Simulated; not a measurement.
Mo(NCO)F5 (MoCNOF5). Charge 0, multiplicity 1. Geometry PBE-D4/def2-SVP, basis def2-TZVP.

| run | HOMO (eV) | LUMO (eV) |
| --- | --- | --- |
| A | -10.20 | -5.93 |
| B | -12.93 | -3.76 |
| C | -8.92 | -6.04 |
| D | -10.44 | -5.76 |

In the def2 sets Mo takes a core potential; there is no spin–orbit coupling. LC-ωPBE has ω = 0.4 bohr⁻¹. B3LYP takes the VWN-RPA correlation.

Question: The runs used B3LYP, LC-ωPBE, PBE, PBE0. Estimate which is which.

Answer: A B3LYP (20 % exact exchange); B LC-ωPBE (range-separated); C PBE (0 % exact exchange); D PBE0 (25 % exact exchange). Exact exchange lowers occupied and raises empty levels; among semilocal functionals meta-GGAs tend to open the gap a little, and such runs are hard to tell apart. The gap grows from 2.87 eV (PBE) to 9.18 eV (LC-ωPBE).

Time and hardware: 4 timed runs behind this (inputs of 9 atoms) needed 6 to 17 s of wall time each, on one NVIDIA H100 GPU, with 2 threads of AMD EPYC 7R13. The hosts and some GPUs were shared with other jobs. The program was a development build.
